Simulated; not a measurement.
Results of a calculation; reference values are marked as such.
Rg I, configuration [Rn] 5f14 6d10 7s1 (a chosen configuration; the ground configuration is not known). Code: a radial shooting solver on a logarithmic mesh with Libxc functionals. Model: scalar-relativistic Kohn-Sham, SCAN, spin-polarised, spherical densities, finite nucleus; open shells are filled with parallel spins first (spin-orbit coupling, left out, can overturn this in heavy ions); meta-GGA in the generalised Kohn-Sham scheme; Fermi nuclear charge, rms radius 6.05 fm (estimated from 0.836 A^(1/3) + 0.57 fm).

Local quantities along the radius. ELF = 1/(1 + alpha^2) is the electron localisation function; alpha = (tau - tau_W)/tau_unif compares the Pauli kinetic energy density with that of the uniform gas (summed over spins); s = |grad rho|/(2 (3 pi^2)^(1/3) rho^(4/3)) is the reduced gradient. tau is taken from the large components.

r (bohr)     ELF    alpha       s
0.0007229  1.000  0.01400   1.105
0.0009876  1.000  0.01784  0.9667
0.001349   0.999  0.02374  0.8630
0.001843   0.999  0.03339  0.7915
0.002518   0.997  0.05045  0.7502
0.00344    0.993  0.08356  0.7381
0.0047     0.977   0.1548  0.7535
0.006421   0.906   0.3230  0.7857
0.008772   0.663   0.7132  0.7872
0.01198    0.373    1.297  0.6452
0.01637    0.378    1.282  0.3808
0.02237    0.631   0.7645  0.2863
0.03056    0.755   0.5691  0.3746
0.04174    0.581   0.8487  0.4798
0.05703    0.347    1.370  0.3301
0.07791    0.588   0.8366  0.1984
0.1064     0.664   0.7110  0.3643
0.1454     0.345    1.378  0.3383
0.1986     0.596   0.8236  0.1728
0.2714     0.651   0.7317  0.4285
0.3708     0.289    1.567  0.3884
0.5065     0.629   0.7688  0.2326
0.692      0.542   0.9191  0.4482
0.9453     0.442    1.123  0.4694
1.291      0.559   0.8885  0.5218
1.764      0.495    1.009  0.6884
2.41       0.384    1.267  0.9691
3.293      0.224    1.861   1.628
4.499      0.053    4.212   3.428
6.146      0.003    17.28   9.207
8.396      0.000    145.9   33.49

On this mesh the ELF has minima near r = 0.014, 0.057, 0.15, 0.37, 0.95 bohr, which separate the shells, and maxima near 0.031 (0.76), 0.091 (0.69), 0.23 (0.70), 0.59 (0.65), 1.3 (0.56).

Self-consistent cycle (total energy in hartree, residual of the potential): 1: -45781.29658, 2e+01; 2: -45787.76931, 1e+01; 3: -45788.17212, 2e+00; 4: -45787.89583, 3e-01; 5: -45788.03574, 4e-02; 6: -45788.03678, 1e-02; 7: -45788.03899, 4e-03; 8: -45788.03920, 6e-04; 9: -45788.03922, 1e-04; 10: -45788.03919, 2e-05; 11: -45788.03920, 5e-06.

Cost: the calculation behind this took 0.42 s on one thread (processor not recorded).
